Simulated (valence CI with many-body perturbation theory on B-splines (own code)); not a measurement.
**Rg XCVIII: electric-dipole lines**

Calculated by relativistic CI+MBPT: four valence electrons over a frozen Dirac-Fock core [Ne], a basis of 11 s, 11 p, 9 d, 7 f, 5 g, 2 h, 1 i functions for each j, with the one-electron correlation potential Σ1, the two-electron term Σ2, the three-electron term Σ3, Breit, model QED; selected CI, second order for the rest (own B-spline code, finite nucleus).

No measured spectrum was set against this ion. As an estimate, large intervals hold to a few tenths of a per cent, small ones and those within an open d or f shell to about a per cent. The start configuration was taken from a lighter ion of the sequence.

Lines 1 to 50 of 283 in falling wavelength, among levels below 7180.1 eV, chosen from the strongest by gf and those to the six lowest levels. Wavelengths and rates use the calculated energies. Electric multipoles are in the length gauge, E1 and E2 with the static RPA response of the core. Weak lines are less certain than strong ones. Lines between different terms over intervals too small for the method are left out, as are lines whose strength nearly cancels. The highest levels of a list are the least certain.

Levels are named by their leading jj configuration (3d3/2^4 stands for four electrons in 3d with j = 3/2), which in mixed levels can hold well under half, so a name can repeat and another be missing. Letters in brackets count levels of one name in rising energy.

```tsv
λ vac (Å)	Upper	Lower	A (s⁻¹)	S (a.u.) with core polarisation	S without
45.57	(3s 3p1/2 3p3/2 3d3/2) J=4	(3s^2 3p3/2 3d3/2) J=3	2.59e+10	1.09e-02	1.10e-02
45.50	(3s 3p1/2 3d3/2^2) J=3	(3s 3p1/2 3p3/2 3d3/2) J=2 [e]	1.47e+10	4.78e-03	4.84e-03
41.69	(3s 3p1/2 3p3/2 3d5/2) J=4 [b]	(3s^2 3p3/2 3d5/2) J=3	1.60e+10	5.15e-03	5.21e-03
40.84	(3s 3p1/2 3p3/2 3d3/2) J=1 [c]	(3s^2 3p3/2 3d3/2) J=1	3.60e+10	3.63e-03	3.68e-03
40.70	(3s 3p1/2 3d3/2^2) J=2 [b]	(3s 3p1/2 3p3/2 3d3/2) J=2 [f]	2.56e+10	4.25e-03	4.30e-03
40.46	(3s 3p1/2 3p3/2 3d3/2) J=3 [a]	(3s 3p1/2 3p3/2^2) J=2 [b]	1.55e+10	3.55e-03	3.60e-03
40.40	(3s 3p1/2 3p3/2 3d5/2) J=5	(3s^2 3p3/2 3d5/2) J=4	5.09e+10	1.82e-02	1.84e-02
39.94	(3s 3p1/2 3p3/2^2) J=3	(3s^2 3p3/2^2) J=2	4.41e+10	9.70e-03	9.82e-03
39.42	(3s 3p1/2 3p3/2 3d5/2) J=4 [c]	(3s^2 3p3/2 3d5/2) J=3	3.87e+10	1.05e-02	1.06e-02
39.26	(3s 3p1/2^2 3p3/2) J=2	(3s^2 3p1/2 3p3/2) J=2	3.30e+10	4.93e-03	4.99e-03
38.91	(3s 3p1/2 3p3/2 3d5/2) J=3 [b]	(3s^2 3p3/2 3d5/2) J=2	5.39e+10	1.10e-02	1.11e-02
38.86	(3s 3p1/2 3p3/2 3d5/2) J=2 [c]	(3s^2 3p3/2 3d5/2) J=1	3.24e+10	4.69e-03	4.74e-03
38.39	(3s 3p1/2 3p3/2 3d5/2) J=1 [c]	(3s^2 3p3/2 3d5/2) J=1	5.55e+10	4.65e-03	4.70e-03
38.30	(3s 3p1/2 3p3/2 3d3/2) J=3 [c]	(3s^2 3p3/2 3d3/2) J=3	5.72e+10	1.11e-02	1.12e-02
38.16	(3s 3p1/2^2 3d5/2) J=3	(3s^2 3p1/2 3d5/2) J=3	4.63e+10	8.89e-03	8.99e-03
37.81	(3p1/2^2 3p3/2 3d3/2) J=1	(3s 3p1/2 3p3/2 3d3/2) J=1 [c]	6.43e+10	5.15e-03	5.21e-03
37.74	(3s 3p1/2^2 3p3/2) J=2	(3s^2 3p1/2 3p3/2) J=1	4.69e+10	6.23e-03	6.30e-03
37.58	(3s 3p1/2^2 3d5/2) J=3	(3s^2 3p1/2 3d5/2) J=2	7.05e+10	1.29e-02	1.31e-02
37.20	(3s 3p1/2 3p3/2 3d3/2) J=2 [b]	(3s 3p1/2 3p3/2^2) J=1 [a]	4.06e+10	5.15e-03	5.21e-03
37.12	(3s 3p1/2 3p3/2 3d5/2) J=2 [b]	(3s^2 3p3/2 3d5/2) J=2	4.75e+10	6.00e-03	6.07e-03
37.03	(3p1/2^2 3p3/2 3d3/2) J=2	(3s 3p1/2 3p3/2 3d3/2) J=3 [b]	4.48e+10	5.62e-03	5.68e-03
36.69	(3s 3p1/2^2 3d3/2) J=1	(3s^2 3p1/2 3d3/2) J=2	8.94e+10	6.54e-03	6.62e-03
36.65	(3p1/2^2 3p3/2 3d3/2) J=3	(3s 3p1/2 3p3/2 3d3/2) J=2 [d]	3.11e+10	5.28e-03	5.34e-03
36.57	(3p1/2^2 3d3/2^2) J=0	(3s 3p1/2 3d3/2^2) J=1 [a]	1.33e+11	3.20e-03	3.24e-03
36.55	(3s 3p1/2 3p3/2 3d5/2) J=2 [c]	(3s^2 3p3/2 3d5/2) J=3	4.74e+10	5.72e-03	5.78e-03
36.53	(3s 3p1/2 3p3/2 3d3/2) J=2 [b]	(3s 3p1/2 3p3/2^2) J=2 [b]	4.42e+10	5.31e-03	5.37e-03
36.35	(3s 3p1/2 3p3/2 3d5/2) J=2 [d]	(3s^2 3p3/2 3d5/2) J=1	3.83e+10	4.54e-03	4.59e-03
36.23	(3s 3p1/2 3p3/2 3d5/2) J=3 [d]	(3s^2 3p3/2 3d5/2) J=3	5.34e+10	8.78e-03	8.88e-03
36.22	(3s 3p1/2 3p3/2^2) J=2 [b]	(3s^2 3p3/2^2) J=2	6.84e+10	8.02e-03	8.11e-03
36.11	(3s 3p1/2^2 3d3/2) J=1	(3s 3p1/2^2 3p3/2) J=1	3.88e+10	2.70e-03	2.73e-03
35.84	(3s 3p1/2 3p3/2 3d5/2) J=4 [b]	(3s^2 3p3/2 3d5/2) J=4	3.04e+10	6.22e-03	6.29e-03
35.58	(3s 3p1/2 3p3/2^2) J=1 [a]	(3s^2 3p3/2^2) J=2	5.74e+10	3.83e-03	3.87e-03
35.47	(3s 3p1/2 3d3/2^2) J=3	(3s 3p1/2 3p3/2 3d3/2) J=2 [c]	2.63e+10	4.05e-03	4.10e-03
35.38	(3s 3p1/2^2 3p3/2) J=1	(3s^2 3p1/2 3p3/2) J=2	9.85e+10	6.46e-03	6.53e-03
35.38	(3p1/2^2 3p3/2 3d3/2) J=3	(3s 3p1/2 3p3/2 3d3/2) J=3 [c]	7.37e+10	1.13e-02	1.14e-02
35.34	(3p1/2^2 3p3/2 3d3/2) J=1	(3p1/2^2 3p3/2^2) J=0	5.08e+10	3.32e-03	3.36e-03
35.30	(3s 3p1/2^2 3d5/2) J=2	(3s^2 3p1/2 3d5/2) J=3	1.05e+11	1.14e-02	1.16e-02
35.25	(3s 3p1/2^2 3d3/2) J=2	(3s^2 3p1/2 3d3/2) J=2	8.12e+10	8.77e-03	8.87e-03
35.12	(3s 3p1/2 3p3/2 3d3/2) J=1 [d]	(3s^2 3p3/2 3d3/2) J=2	4.83e+10	3.10e-03	3.13e-03
35.11	(3p1/2^2 3p3/2 3d3/2) J=2	(3s 3p1/2 3p3/2 3d3/2) J=2 [c]	7.89e+10	8.43e-03	8.52e-03
34.84	(3s^2 3p1/2 3d3/2) J=2	(3s^2 3p1/2 3p3/2) J=2	3.30e+10	3.45e-03	3.48e-03
34.80	(3s 3p1/2 3p3/2 3d3/2) J=2 [c]	(3s 3p1/2 3p3/2^2) J=2 [b]	6.77e+10	7.04e-03	7.12e-03
34.71	(3s 3p1/2^2 3d3/2) J=2	(3s 3p1/2^2 3p3/2) J=1	2.90e+10	3.00e-03	3.03e-03
34.53	(3p1/2^2 3d3/2^2) J=2	(3p1/2^2 3p3/2 3d3/2) J=1	4.84e+10	4.91e-03	4.96e-03
34.38	(3s 3p1/2 3d3/2^2) J=2 [a]	(3s 3p1/2 3p3/2 3d3/2) J=3 [a]	4.46e+10	4.47e-03	4.52e-03
34.38	(3s 3p1/2 3p3/2 3d5/2) J=3 [c]	(3s^2 3p3/2 3d5/2) J=4	7.77e+10	1.09e-02	1.10e-02
34.38	(3p1/2^2 3p3/2^2) J=0	(3s 3p1/2 3p3/2^2) J=1 [a]	2.07e+11	4.15e-03	4.20e-03
34.32	(3s 3p1/2 3p3/2 3d5/2) J=2 [d]	(3s^2 3p3/2 3d5/2) J=3	3.40e+10	3.39e-03	3.43e-03
34.14	(3s 3p1/2 3p3/2 3d5/2) J=4 [c]	(3s^2 3p3/2 3d5/2) J=4	4.12e+10	7.29e-03	7.37e-03
34.14	(3s 3p1/2^2 3p3/2) J=1	(3s^2 3p1/2 3p3/2) J=1	4.27e+10	2.52e-03	2.55e-03
```

Run time: the calculation behind this needed 3 min of wall time on one thread of Arm Neoverse V2. The host was shared with other jobs, which can slow a run.
